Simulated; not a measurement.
A structure relaxed at r2SCAN-D4/def2-SVP, charge 0, singlet:

```csv
atom,x (Å),y (Å),z (Å)
Al1,0.0564,0.1404,0.0136
C2,-1.5214,-0.1172,-1.1180
H3,-2.0843,0.8287,-1.2204
H4,-2.2217,-0.8708,-0.7209
H5,-1.2522,-0.4191,-2.1452
C6,0.2081,-0.6929,1.7785
H7,0.1458,-1.7937,1.7047
H8,-0.6397,-0.3868,2.4188
H9,1.1359,-0.4485,2.3200
P10,1.6868,1.6683,-0.6863
H11,2.7936,0.8528,-0.2955
H12,1.6927,1.2388,-2.0493
```

(1) Give its formula, name or SMILES.

(2) Summarise the bond lengths by kind (pairs closer than 1.2 times the sum of covalent radii, bridged metal pairs left out).

Answers

(1) AlMe2(PH2) (C2H8AlP).

(2) 2 × Al–C 1.96 Å; 1 × Al–P 2.34 Å; 6 × C–H 1.10 to 1.11 Å; 2 × H–P 1.43 Å.

Run time: the r2SCAN-D4/def2-SVP relaxation behind this (12 atoms in its input) took 38 s of wall time on 4 threads of Arm Neoverse V1. The host was shared with other jobs. The program was a development build.
